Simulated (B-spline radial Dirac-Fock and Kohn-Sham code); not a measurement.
**Radiative decay of the 3p3/2 hole in Es⁶⁺**

System: the Es⁶⁺ ion in the configuration [Rn] 5f7.

Input file task.json (cfg lists n, l and occupation; rrms is the nuclear radius in fm):

```json
{"items": [{
  "Z": 99,
  "q": 6,
  "cfg": [[1, 0, 2], [2, 0, 2], [2, 1, 6], [3, 0, 2], [3, 1, 6], [3, 2, 10], [4, 0, 2], [4, 1, 6], [4, 2, 10], [4, 3, 14], [5, 0, 2], [5, 1, 6], [5, 2, 10], [5, 3, 7], [6, 0, 2], [6, 1, 6]],
  "A": 252,
  "rrms": 5.8505,
  "do": ["binding", "quiet", "decay"],
  "holes": ["K", "L1", "L2", "L3", "M1", "M2", "M3", "M4", "M5", "N1", "N2", "N3", "N4", "N5", "N6", "N7"]
}]}
```

Run with: `python xray_run.py task.json out`

The computed values come from a radial finite-basis atomic code: a relativistic independent-particle model: LDA orbitals of the hole state, radiative multipoles to third order, Auger rates from the Coulomb interaction with a continuum orbital, Dirac-Fock energies.

| line | multipole | energy (eV) | rate (s⁻¹) | share (%) |
| --- | --- | --- | --- | --- |
| M3-M4 | E1 | 650.5 | 2.85e+11 | 0.0855 |
| M3-M5 | E1 | 898.8 | 7.29e+12 | 2.19 |
| M3-N1 | E1 | 3381.1 | 5.26e+13 | 15.8 |
| M3-N2 | E2 | 3576.4 | 1.95e+11 | 0.0586 |
| M3-N3 | E2 | 3930.0 | 1.67e+11 | 0.0501 |
| M3-N4 | E1 | 4236.9 | 2.41e+13 | 7.23 |
| Mγ (M3-N5) | E1 | 4300.1 | 1.77e+14 | 53.2 |
| M3-N6 | E2 | 4706.0 | 5.13e+11 | 0.154 |
| M3-N7 | E2 | 4722.8 | 3.05e+12 | 0.917 |
| M3-O1 | E1 | 4832.7 | 1.41e+13 | 4.23 |
| M3-O4 | E1 | 5128.3 | 5.87e+12 | 1.76 |
| M3-O5 | E1 | 5142.1 | 4.44e+13 | 13.3 |
| M3-P1 | E1 | 5222.9 | 3.26e+12 | 0.978 |
| M3-O7 | E2 | 5277.7 | 1.64e+11 | 0.0492 |

The listed lines hold 100.0 % of the radiative rate. The radiative width is 0.219 eV in the length form and 0.218 eV in the velocity form; the two differ because the transition energies are not eigenvalue differences of the potential that gave the orbitals.
